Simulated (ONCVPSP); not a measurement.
**Pseudopotential generation for Pb (Z = 82): ONCV, LDA (Perdew-Zunger), fully relativistic.**

ONCVPSP 4.0.1 input, shortened (lines: element, Z, core and valence counts, functional; n l f; lmax; l rc ep ncon nbas qcut; lloc lpopt rc5 dvloc0; l nproj debl; icmod fcfact rcfact), LDA (Perdew-Zunger), fully relativistic:

```
  Pb 82.00   13    2        3      upf
    1    0    2.00
    2    0    2.00
    2    1    6.00
    3    0    2.00
    3    1    6.00
    3    2   10.00
    4    0    2.00
    4    1    6.00
    4    2   10.00
    4    3   14.00
    5    0    2.00
    5    1    6.00
    5    2   10.00
    6    0    2.00
    6    1    1.00
    2
    0    1.55    0.00    4    7    5.00
    1    2.35    0.00    4    7    4.10
    2    2.45    0.44    5    9    3.40
    4    5    1.15   -1.00
    0    2    1.70
    1    2    2.50
    2    1    2.50
    3    2.75    1.30
```

Open shells are filled in proportion to 2j + 1.

(1) Is a potential produced?

## Answers

(1) No. ONCVPSP 4.0.1 stopped with "optimize: ERROR ps0norm > uunorm, code will stop": the continuity conditions at rc already need more norm inside rc than the all-electron wave has, so norm conservation cannot be met. It happened in the s channel.

The ONCVPSP run behind this lasted 0.82 s of wall time on one thread (processor not recorded).
